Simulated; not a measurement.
The numbers below are computed, except where a source is named.
All-electron atom: At+ in [Hg] 6p4. Code: a radial shooting solver on a logarithmic mesh with Libxc functionals. Model: Dirac Kohn-Sham, PBE, spin-unpolarised, spherical densities, finite nucleus; open shells are shared between the two j in proportion to 2j + 1; Fermi nuclear charge, rms radius 5.5391 fm.

X-ray form factor f0, the Fourier transform of the density (f0(0) = 84):

sin(theta)/lambda (1/angstrom),f0 (electrons)
0.05,82.860
0.1,79.850
0.15,75.851
0.2,71.623
0.25,67.555
0.3,63.762
0.4,56.955
0.5,51.051
0.6,45.982
0.8,37.967
1,31.857
1.25,25.827
1.5,21.277
2,15.939

Cost: the calculation behind this needed 0.17 s of wall time on one thread (processor not recorded).
